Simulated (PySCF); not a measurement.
AlMe2(k2-BH4), C2H10AlB.
Cartesian coordinates in Å at the PBE0-D3(BJ)/def2-SVP level; atoms count from 1:
```
atom  x, y, z in Å
Al1    0.1267   -0.0981    0.0927
C2    -0.3606   -0.6567    1.8932
H3    -0.4447   -1.7555    1.9521
H4    -1.3243   -0.2317    2.2145
H5     0.4031   -0.3607    2.6318
C6     1.7674   -0.5246   -0.8658
H7     1.7727   -0.1238   -1.8912
H8     1.9129   -1.6163   -0.9291
H9     2.6501   -0.1199   -0.3424
B10   -1.3437    1.1203   -0.9699
H11   -2.3809    1.4204   -0.4254
H12   -1.1225    1.4959   -2.0979
H13   -1.2842   -0.1615   -0.9848
H14   -0.3912    1.5682   -0.2346
```

Method used: PySCF, delta-SCF UKS SCAN, pcX-2 on the ionised atom, pcseg-1 elsewhere, spin-free X2C. Each binding energy is the total energy of the core-ionised species, with the hole localised on one atom, minus that of the ground state; both are solved self-consistently, so orbital relaxation is included.

One binding energy is withheld.

```
atom(s)       bonded to  level  binding energy (eV)
    B10      4 H and Al   B 1s               194.87
  C2/C6      3 H and Al   C 1s               289.86
    Al1  2 C, 2 H and B  Al 1s                    ?
```

(1) Fill in Al 1s for Al1.

(2) What is the longest wavelength that can ionise B 1s of B10 vertically?

Answers

(1) 1566.83 eV (aluminium bonded to B, 2 C and 2 H).

(2) λ = hc/E = 12398.42 eV Å / 194.87 eV = 63.624 Å.

Atoms equivalent by their bonding share one computed value, that of the first of them. Isolated species at its PBE0-D3(BJ)/def2-SVP geometry, gas phase.

Run time: the PySCF run behind this (14 atoms in its input) took 22 s on one thread of Arm Neoverse V1, with a peak memory of 0.48 GiB. The host was shared with other jobs.
